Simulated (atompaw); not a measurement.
# How hard is this No PAW (atompaw) potential?

```
Element                 : No
Generator               : atompaw 4.2.0.5
Type                    : PAW
Functional              : LDA (PW92)
Relativity              : scalar-relativistic
Frozen core             : [Xe] 4f14
Valence charge          : 34
Reference configuration : 5d10 5f13.5 6s2 6p6 6d0.5 7s2 7p0
Partial waves           : 6s (bound); 7s (bound); 6p (bound); 7p (bound, empty); 5d (bound); 6d (bound); 5f (bound); 5f channel at 0.7 Ry
Local potential         : troulliermartins scheme with l = 4 at 0.5 Ry, radius 2.15 bohr
Core correction         : smooth core density matched at 2.05 bohr
Augmentation charge     : besselshape compensation charge, radius 2.40 bohr; PAW radius 2.40 bohr; waves and projectors: bloechl
```

The pseudo-atom Hamiltonian at the reference potential is diagonalised in spherical Bessel functions j_l(qr) that vanish at 20 bohr, with q² up to the cutoff. All-electron valence levels (Ry): 6s -4.9074, 7s -0.3596, 6p -2.0428, 7p -0.0783, 5d -10.9996, 6d -0.0771, 5f -0.6352.

Question: How do the lowest levels (Ry) of each channel move with the cutoff, and are there ghosts?

Answer:

```
cutoff (Ry)     s #1     s #2     s #3     p #1     p #2    p #3      d #1     d #2     f #1  Σ f·Δε (mRy)
          8  -4.3450  -0.3461  -0.0051  -1.2942  -0.0512  0.0579   -8.9062   0.0298   0.0951       36488.4
         12  -4.8082  -0.3569  -0.0064  -1.7537  -0.0697  0.0504   -9.9993   0.0266   0.0945       21843.6
         15  -4.8709  -0.3582  -0.0066  -1.9398  -0.0753  0.0485  -10.2914   0.0249  -0.1057       14975.1
         21  -4.8950  -0.3590  -0.0067  -2.0265  -0.0777  0.0478  -10.7095   0.0186  -0.3727        6615.1
         25  -4.8954  -0.3591  -0.0067  -2.0394  -0.0780  0.0476  -10.8061   0.0140  -0.4888        4001.5
         35  -4.9029  -0.3592  -0.0067  -2.0408  -0.0781  0.0476  -10.9576  -0.0209  -0.6032         901.5
         45  -4.9067  -0.3595  -0.0068  -2.0421  -0.0782  0.0476  -10.9922  -0.0602  -0.6302         155.5
         50  -4.9073  -0.3596  -0.0068  -2.0424  -0.0782  0.0476  -10.9975  -0.0715  -0.6332          52.0
         60  -4.9074  -0.3596  -0.0068  -2.0427  -0.0782  0.0476  -10.9993  -0.0763  -0.6350           5.9
         70  -4.9074  -0.3596  -0.0068  -2.0427  -0.0782  0.0476  -10.9996  -0.0770  -0.6352           0.4
         90  -4.9074  -0.3596  -0.0068  -2.0427  -0.0782  0.0476  -10.9996  -0.0770  -0.6352           0.0
        400  -4.9074  -0.3596  -0.0068  -2.0427  -0.0782  0.0476  -10.9996  -0.0770  -0.6352           0.0
```

Result: no extra level below or beside the all-electron valence levels (s, p, d, f tested); 10 mRy is reached at 60 Ry and 1 mRy at 70 Ry.

Time and hardware: the atompaw run behind this took 31 s of wall time on one thread (processor not recorded).
